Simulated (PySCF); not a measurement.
A side-by-side comparison of computed properties.

First species: C₇H₅FO₂S.
SMILES: `CC(=O)C1=CC=C(C(=O)F)S1`

Second species: C8H11FN2.
InChI=1S/C8H11FN2/c1-2-11-7(6-3-4-6)5-8(9)10-11/h5-6H,2-4H2,1H3

Levels: PBE0/pcSseg-1 for dipole moment, HOMO energy, LUMO energy and HOMO–LUMO gap; GFN2-xTB for rotational constant A and rotational constant C. Geometries: GFN2-xTB. All species are isolated and taken at one optimised geometry, non-relativistic unless stated; the electronic structure was computed with PySCF and density fitting.

Dipoles, sizes and rotational constants follow the conformer. The torsions of the flexible species, by atom-mapped SMILES:
- `[CH3:1][C:2](=[O:3])[c:4]1[cH:5][cH:6][c:7]([C:8](=[O:9])[F:10])[s:11]1`: C1–C2–C4–C5 180°, C6–C7–C8–O9 0°
- `[CH3:1][CH2:2][n:3]1[n:4][c:5]([F:6])[cH:7][c:8]1[CH:9]1[CH2:10][CH2:11]1`: C1–C2–N3–N4 -97°, C7–C8–C9–C10 -31°

Q: Which has the higher HOMO–LUMO gap?

A: The second: 7.11 eV against 5.00 eV, a difference of 2.11 eV.

Q: Which has the higher LUMO energy?

A: The second: 0.44 eV against -3.05 eV, a difference of 3.49 eV.

Q: Which of the two has the higher rotational constant A, and by how much?

A: The first: 2.603 GHz against 1.349 GHz, a difference of 1.254 GHz.

Q: Which of the two has the higher HOMO energy, and by how much?

A: The second: -6.67 eV against -8.05 eV, a difference of 1.38 eV.

Q: Which of the two has the higher dipole moment, and by how much?

A: The second: 4.54 D against 2.00 D, a difference of 2.54 D.

Q: Which has the higher rotational constant C?

A: The second: 0.611 GHz against 0.457 GHz, a difference of 0.154 GHz.

On the first: A dipole of 2.00 D is allowed in Cs, and pure rotational transitions are dipole-allowed. The dipole equals about 6.7 × 10⁻³⁰ C·m (1 D = 3.33564 × 10⁻³⁰ C·m).

On the second: In atomic units the dipole is 1.79 e·bohr (1 au = 2.5417 D).

Of two timed runs behind this (PBE0/pcSseg-1 NMR shielding; inputs of 16 to 22 atoms), the shorter needed 66 s of wall time and the longer 2.2 min, on one thread of Intel Xeon Platinum 8488C (where recorded). Some hosts were shared with other jobs.
